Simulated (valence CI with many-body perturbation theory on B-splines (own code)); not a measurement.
E1 line list for Lr LXXII

Computed by configuration interaction combined with many-body perturbation theory (CI+MBPT): four valence electrons over a frozen Dirac-Fock core [Ar] 3d10, a basis of 11 s, 11 p, 10 d, 8 f, 5 g, 2 h functions for each j, with the one-electron correlation potential Σ1 (screened to all orders), the two-electron term Σ2, the three-electron term Σ3, Breit, model QED; selected single and double excitations, second order for the rest, scaled by the run's own slope (own B-spline code, finite nucleus).

The last digits are not significant, and no measured levels were compared; by estimate large intervals hold to a few tenths of a per cent, small ones and those within an open d or f shell to about a per cent. Among the levels kept, up to 620 cm⁻¹ of a level comes from second order outside the variational space, and about a tenth of that is noise between levels of different J, which matters for small intervals.

Lines 151 to 200 of 581 in falling wavelength, among levels below 2152.5 eV, chosen from the strongest by gf and those to the six lowest levels. Wavelengths and rates use the calculated energies. Electric multipoles are in the length gauge, E1 and E2 with the static RPA response of the core. Weak lines are less certain than strong ones. Lines between different terms over intervals too small for the method are left out, as are lines whose strength nearly cancels. Where a level lies close to another of its J and parity, the split of strength between their lines is uncertain. The highest levels of a list are the least certain.

Levels are named by their leading jj configuration (3d3/2^4 stands for four electrons in 3d with j = 3/2), which in mixed levels can hold well under half, so a name can repeat and another be missing. Letters in brackets count levels of one name in rising energy.

```
λ vac (Å)                           Upper                           Lower   A (s⁻¹)  S (a.u.) with core polarisation  S without
    37.22          (4s^2 4p3/2 4f7/2) J=2          (4s^2 4p3/2 4d5/2) J=2  2.77e+11                         3.53e-02   3.67e-02
    36.92  (4s 4p1/2 4p3/2 4f7/2) J=4 [d]  (4s 4p1/2 4p3/2 4d5/2) J=3 [b]  9.74e+10                         2.18e-02   2.26e-02
    36.70  (4s 4p1/2 4p3/2 4f7/2) J=4 [a]  (4s 4p1/2 4p3/2 4d5/2) J=4 [a]  1.14e+11                         2.51e-02   2.61e-02
    34.92      (4s 4p1/2 4d5/2^2) J=2 [a]  (4s 4p1/2 4p3/2 4d5/2) J=1 [c]  1.66e+11                         1.74e-02   1.81e-02
    34.55  (4s 4p1/2 4p3/2 4d5/2) J=1 [a]      (4s 4p1/2 4p3/2^2) J=1 [b]  2.32e+11                         1.42e-02   1.48e-02
    34.37  (4s 4p1/2 4d3/2 4d5/2) J=4 [b]  (4s 4p1/2 4p3/2 4d3/2) J=3 [c]  9.01e+10                         1.63e-02   1.69e-02
    34.16      (4s 4p1/2 4d5/2^2) J=4 [a]  (4s 4p1/2 4p3/2 4d5/2) J=3 [c]  4.21e+11                         7.45e-02   7.75e-02
    34.15  (4s 4p1/2 4d3/2 4d5/2) J=3 [e]  (4s 4p1/2 4p3/2 4d3/2) J=2 [d]  1.37e+11                         1.88e-02   1.96e-02
    34.05      (4s 4p1/2 4d5/2^2) J=3 [a]  (4s 4p1/2 4p3/2 4d5/2) J=2 [c]  5.42e+11                         7.39e-02   7.68e-02
    34.00      (4s 4p1/2 4d5/2^2) J=2 [a]  (4s 4p1/2 4p3/2 4d5/2) J=1 [b]  2.77e+11                         2.68e-02   2.79e-02
    33.94  (4s 4p1/2 4d3/2 4d5/2) J=3 [c]  (4s 4p1/2 4p3/2 4d3/2) J=3 [c]  2.15e+11                         2.90e-02   3.02e-02
    33.90  (4s 4p1/2 4d3/2 4d5/2) J=4 [b]  (4s 4p1/2 4p3/2 4d3/2) J=3 [b]  1.80e+11                         3.11e-02   3.24e-02
    33.88  (4s 4p1/2 4p3/2 4d5/2) J=2 [b]      (4s 4p1/2 4p3/2^2) J=2 [b]  4.64e+11                         4.46e-02   4.64e-02
    33.87  (4s 4p1/2 4d3/2 4d5/2) J=4 [a]      (4s 4p1/2 4p3/2 4d3/2) J=4  1.13e+11                         1.94e-02   2.02e-02
    33.79  (4s 4p1/2 4p3/2 4d5/2) J=2 [b]      (4s 4p1/2 4p3/2^2) J=1 [a]  1.42e+11                         1.35e-02   1.40e-02
    33.60  (4s 4p1/2 4d3/2 4d5/2) J=3 [b]  (4s 4p1/2 4p3/2 4d3/2) J=3 [b]  9.90e+10                         1.30e-02   1.35e-02
    33.59      (4s 4p1/2 4d5/2^2) J=1 [a]  (4s 4p1/2 4p3/2 4d5/2) J=2 [d]  3.86e+11                         2.17e-02   2.26e-02
    33.56      (4s 4p1/2 4d5/2^2) J=3 [b]  (4s 4p1/2 4p3/2 4d5/2) J=2 [d]  2.25e+12                         2.94e-01   3.06e-01
    33.54      (4s 4p1/2 4d5/2^2) J=4 [b]  (4s 4p1/2 4p3/2 4d5/2) J=3 [d]  2.05e+12                         3.44e-01   3.57e-01
    33.50      (4s 4p1/2 4d5/2^2) J=2 [b]  (4s 4p1/2 4p3/2 4d5/2) J=3 [d]  3.53e+11                         3.28e-02   3.41e-02
    33.47          (4s 4p1/2 4d5/2^2) J=5  (4s 4p1/2 4p3/2 4d5/2) J=4 [c]  1.15e+12                         2.33e-01   2.42e-01
    33.44  (4s 4p1/2 4d3/2 4d5/2) J=2 [e]  (4s 4p1/2 4p3/2 4d3/2) J=2 [d]  3.01e+11                         2.77e-02   2.89e-02
    33.34      (4s 4p1/2 4d5/2^2) J=2 [b]  (4s 4p1/2 4p3/2 4d5/2) J=2 [c]  6.15e+11                         5.63e-02   5.86e-02
    33.31      (4s 4p1/2 4d5/2^2) J=3 [b]  (4s 4p1/2 4p3/2 4d5/2) J=3 [d]  2.92e+11                         3.73e-02   3.89e-02
    33.26  (4s 4p1/2 4p3/2 4d5/2) J=1 [b]      (4s 4p1/2 4p3/2^2) J=1 [b]  2.80e+11                         1.52e-02   1.59e-02
    33.21  (4s 4p1/2 4d3/2 4d5/2) J=2 [e]  (4s 4p1/2 4p3/2 4d3/2) J=1 [d]  1.68e+11                         1.51e-02   1.58e-02
    33.19              (4s^2 4d5/2^2) J=2          (4s^2 4p3/2 4d5/2) J=1  1.01e+12                         9.10e-02   9.47e-02
    33.18          (4s^2 4d3/2 4d5/2) J=3          (4s^2 4p3/2 4d3/2) J=3  3.72e+11                         4.70e-02   4.89e-02
    33.16      (4s 4p1/2 4d5/2^2) J=4 [a]  (4s 4p1/2 4p3/2 4d5/2) J=3 [b]  6.07e+11                         9.84e-02   1.02e-01
    33.16  (4s 4p1/2 4d3/2 4d5/2) J=3 [b]  (4s 4p1/2 4p3/2 4d3/2) J=2 [b]  1.66e+11                         2.09e-02   2.17e-02
    33.16      (4s 4p1/2 4d5/2^2) J=3 [b]  (4s 4p1/2 4p3/2 4d5/2) J=2 [c]  1.15e+11                         1.44e-02   1.50e-02
    33.16      (4s 4p1/2 4d5/2^2) J=2 [b]  (4s 4p1/2 4p3/2 4d5/2) J=1 [c]  3.45e+11                         3.11e-02   3.23e-02
    33.14  (4s 4p1/2 4d3/2 4d5/2) J=1 [b]  (4s 4p1/2 4p3/2 4d3/2) J=1 [c]  3.53e+11                         1.91e-02   1.98e-02
    33.05  (4s 4p1/2 4d3/2 4d5/2) J=1 [c]  (4s 4p1/2 4p3/2 4d3/2) J=0 [b]  2.99e+11                         1.60e-02   1.67e-02
    33.05      (4s 4p1/2 4d5/2^2) J=1 [a]      (4s 4p1/2 4p3/2 4d5/2) J=0  5.48e+11                         2.93e-02   3.05e-02
    33.04  (4s 4p1/2 4d3/2 4d5/2) J=3 [c]  (4s 4p1/2 4p3/2 4d3/2) J=2 [b]  1.85e+11                         2.30e-02   2.40e-02
    33.03       (4p1/2^2 4p3/2 4d5/2) J=2           (4p1/2^2 4p3/2^2) J=2  7.39e+11                         6.57e-02   6.83e-02
    33.01          (4s^2 4d3/2 4d5/2) J=3          (4s^2 4p3/2 4d3/2) J=2  1.14e+11                         1.42e-02   1.48e-02
    33.00          (4s^2 4d3/2 4d5/2) J=4          (4s^2 4p3/2 4d3/2) J=3  8.79e+10                         1.40e-02   1.46e-02
    33.00      (4s 4p1/2 4d5/2^2) J=1 [a]  (4s 4p1/2 4p3/2 4d5/2) J=1 [c]  9.26e+11                         4.93e-02   5.13e-02
    32.99  (4s 4p1/2 4d3/2 4d5/2) J=3 [d]  (4s 4p1/2 4p3/2 4d3/2) J=2 [c]  1.13e+11                         1.40e-02   1.45e-02
    32.97  (4s 4p1/2 4p3/2 4d5/2) J=1 [a]          (4s 4p1/2 4p3/2^2) J=0  4.58e+11                         2.43e-02   2.53e-02
    32.96  (4s 4p1/2 4p3/2 4d5/2) J=3 [a]          (4s 4p1/2 4p3/2^2) J=3  1.12e+11                         1.39e-02   1.44e-02
    32.96              (4s^2 4d5/2^2) J=4          (4s^2 4p3/2 4d5/2) J=3  2.71e+12                         4.31e-01   4.49e-01
    32.93          (4s 4p1/2^2 4d5/2) J=2          (4s 4p1/2^2 4p3/2) J=1  1.08e+12                         9.51e-02   9.89e-02
    32.92      (4s 4p1/2 4d3/2 4d5/2) J=0  (4s 4p1/2 4p3/2 4d3/2) J=1 [c]  7.56e+11                         1.33e-02   1.38e-02
    32.92      (4s 4p1/2 4d3/2 4d5/2) J=5      (4s 4p1/2 4p3/2 4d3/2) J=4  2.12e+11                         4.10e-02   4.26e-02
    32.86  (4s 4p1/2 4d3/2 4d5/2) J=3 [a]  (4s 4p1/2 4p3/2 4d3/2) J=3 [a]  3.51e+11                         4.30e-02   4.47e-02
    32.83      (4s 4p1/2 4d5/2^2) J=3 [a]  (4s 4p1/2 4p3/2 4d5/2) J=4 [c]  1.98e+11                         2.42e-02   2.52e-02
    32.83  (4s 4p1/2 4d3/2 4d5/2) J=1 [b]  (4s 4p1/2 4p3/2 4d3/2) J=1 [b]  5.01e+11                         2.62e-02   2.73e-02
```

A run of the calculation behind this took 2.3 min of wall time on one thread of Arm Neoverse V2. The host was shared with other jobs, which can slow a run.
